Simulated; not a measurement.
Results at the PBE0-D4/def2-TZVP geometry: size of the dipole moment (B3LYP/def2-TZVPP) 1.81 D; LUMO energy (ωB97M-V/def2-TZVPP) 0.49 eV; LUMO energy (PBE/def2-TZVPP) -1.90 eV.

(1) Which molecule gave them?
A. `[CH3][Al]([SiH3])[Cl]`
B. `[NH2][AlH][Br]`
C. `C[O][Al]([Cl])[O]C`
D. `[CH3][AlH][Cl]`

Answers

(1) D. The others give `[CH3][Al]([SiH3])[Cl]`: 1.67, 0.08, -2.34; `[NH2][AlH][Br]`: 2.21, 1.03, -1.35; `C[O][Al]([Cl])[O]C`: 1.80, 1.15, -1.37.

B3LYP here is the variant with VWN-RPA as its local correlation; programs differ in this.

Wall times of runs on species here: PBE0-D4/def2-TZVP vibrational analysis (3 runs), 58 to 80 s each. They ran on 2 threads (processor not recorded). Development build of the program.
